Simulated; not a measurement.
`CB[SiH2]BC` + NH₃ → `CB[SiH2]N` + `BC`  (cleavage of the Si–B bond)

Computed with an electronic-structure code on PBE0-D4/def2-TZVP structures; ΔE is electronic, products minus reactants. CCSD(T)/CBS is the MP2 limit (def2-TZVPP, def2-QZVPP) plus CCSD(T) − MP2 in def2-TZVPP, frozen cores. This one scheme is used for every species. Each species was taken in one conformer, which may not be the lowest.

`CB[SiH2]BC`:

Cartesian coordinates in Å:
```
C -0.532 1.906 -1.810
B -1.030 0.957 -0.687
Si -0.493 -0.982 -0.553
B 1.067 -0.898 0.722
C 0.928 -1.114 2.253
H -1.386 1.961 -2.507
H -0.367 2.935 -1.480
H 0.321 1.556 -2.393
H -1.766 1.400 0.154
H -0.090 -1.527 -1.884
H -1.598 -1.822 -0.002
H 2.155 -0.660 0.272
H -0.085 -1.061 2.656
H 1.271 -2.153 2.405
H 1.605 -0.500 2.852
```

NH₃:

Cartesian coordinates in Å:
```
N -0.265 0.084 -0.047
H -0.214 -0.599 0.699
H 0.145 -0.342 -0.869
H 0.333 0.857 0.217
```

`CB[SiH2]N`:

Z-matrix (Å, degrees):
```
C
B 1 1.555
H 1 1.091 2 116.6
H 1 1.102 2 106.0 3 -119.8
H 1 1.095 2 111.8 3 127.0
Si 2 2.013 1 122.7 3 11.2
H 2 1.204 1 117.3 3 -172.6
N 6 1.726 2 111.4 1 -169.8
H 6 1.493 2 111.6 1 -49.2
H 6 1.505 2 106.3 1 64.3
H 8 1.007 6 118.8 2 -38.1
H 8 1.007 6 120.8 2 179.0
```

`BC`:

Cartesian coordinates in Å:
```
B 0.187 -0.784 0.351
C -0.092 0.629 -0.216
H 1.041 -1.480 -0.121
H -0.488 -1.239 1.231
H 0.757 1.110 -0.705
H -0.831 0.441 -1.016
H -0.576 1.321 0.476
```

| species | CCSD/def2-TZVPP energy (Eh) |
| --- | --- |
| `CB[SiH2]BC` | -420.63045 |
| NH₃ | -56.46834 |
| `CB[SiH2]N` | -411.33068 |
| `BC` | -65.78753 |

(1) Work out ΔE.

Largest T1 diagnostic among the species: 0.013.

## Answers

(1) ΔE = (-411.33068) + (-65.78753) − (-420.63045) − (-56.46834) = -0.01942 Eh = -12.2 kcal/mol. CCSD(T)/CBS gives -11.3 kcal/mol.

The D4 term adds +0.9 kcal/mol with B3LYP and +0.6 kcal/mol with PBE0; it sums over pairs of atoms, weighted by their polarisabilities, and B3LYP, whose exchange is more repulsive, gets the larger term. In def2-TZVPP, CCSD(T) changes the Hartree–Fock value by +6.7 kcal/mol (the triples alone add +1.1 kcal/mol) and MP2 changes it by +5.1 kcal/mol.

B3LYP here is the variant with VWN-RPA as its local correlation; programs differ in this.

Wall-clock times of runs on species here (4 to 15 atoms): PBE0-D4/def2-TZVPP single point (4 runs), 0.46 to 4.1 s each on 2 to 4 threads; CCSD(T)/def2-QZVPP single point (2 runs), 6.5 to 10 s each on 2 threads, plus one NVIDIA H100 GPU for one of the runs; MP2/def2-QZVPP single point (2 runs), 26 to 28 s each on 2 to 4 threads; PBE0-D4/def2-TZVP relaxation (4 runs), 2.4 s to 2.5 min each on 2 to 4 threads; PBE0-D4/def2-TZVP vibrational analysis (3 runs), 7.5 s to 3.1 min each on 2 threads; CCSD(T)/def2-TZVPP single point (4 runs), 1.6 s to 13 min each on 2 to 4 threads. They ran on AMD EPYC 7R13 or Arm Neoverse V2 (where recorded). Some hosts and some GPUs were shared, so the times are rough. The program was a development build.
